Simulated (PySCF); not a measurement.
**Gas-phase XPS of Cu(NCMe)(OMe), computed**

Compound: Cu(NCMe)(OMe), C3H6CuNO (singlet state).
Structure used (PBE0-D3(BJ)/def2-SVP), in Å, numbered top down from 1:
```
atom  x, y, z in Å
Cu1    0.068   -0.343   -0.872
N2     0.075   -0.438    0.950
C3     0.072   -0.491    2.106
C4     0.067   -0.559    3.551
H5     0.051   -1.610    3.875
H6    -0.824   -0.052    3.949
H7     0.967   -0.074    3.956
O8     0.068   -0.364   -2.651
C9    -0.074    0.710   -3.489
H10   -1.034    1.268   -3.372
H11   -0.050    0.388   -4.555
H12    0.729    1.481   -3.397
```

Computed with delta-SCF UKS SCAN, pcX-2 on the ionised atom (unc-x2c-TZVPall on a metal), pcseg-1 elsewhere, spin-free X2C (PySCF). Vertical ΔSCF values, vacuum level as zero.

Question: List the computed XPS lines with their assignment.

Answer: 
| atom(s) | bonded to | level | binding energy (eV) | 2p1/2 (eV) | above the level's lowest (eV) | count |
| --- | --- | --- | --- | --- | --- | --- |
| C9 | O and 3 H | C 1s | 290.57 | – | 0.00 | 1 |
| C4 | C and 3 H | C 1s | 293.12 | – | +2.55 | 1 |
| O8 | C and Cu | O 1s | 535.18 | – | 0.00 | 1 |
| Cu1 | O and N | Cu 2p3/2 | 937.63 | 958.28 | 0.00 | 1 |

Lowest listed C 1s: C9, bonded to O and 3 H. Highest, 2.55 eV above it: C4, bonded to C and 3 H.

Question: Give the binding energy of C 1s of C9 in hartree and in kJ/mol.

Answer: 290.57 eV = 10.6783 Eh = 28036 kJ/mol.

The list is incomplete; no value stands for C 1s of C3 (hole states with ⟨S²⟩ of 1 or more are left out). The 2p values aren't plain energy differences: one relaxed spin-free 2p hole is combined with a matrix within the shell (ground-state 2p orbital-energy differences and spin–orbit coupling). 2p3/2, the mean of its two sublevels, lies a third of the splitting below the shell's mean and 2p1/2 two thirds above it; the statistical areas are 2:1. 2p1/2 minus 2p3/2 (ligand field included): Cu 20.66 eV. Satellites of the metal's 2p lines aren't described. No level of nitrogen is listed. Isolated species at its PBE0-D3(BJ)/def2-SVP geometry, gas phase. Metal 2p energies of this one-determinant scheme are less reliable than its 1s energies.

Hardware: one thread, Arm Neoverse V2 (aarch64), no GPU, shared host with 192 logical CPUs at a one-minute load of 116. Cost: 71 s wall, 0.58 GiB resident at most.
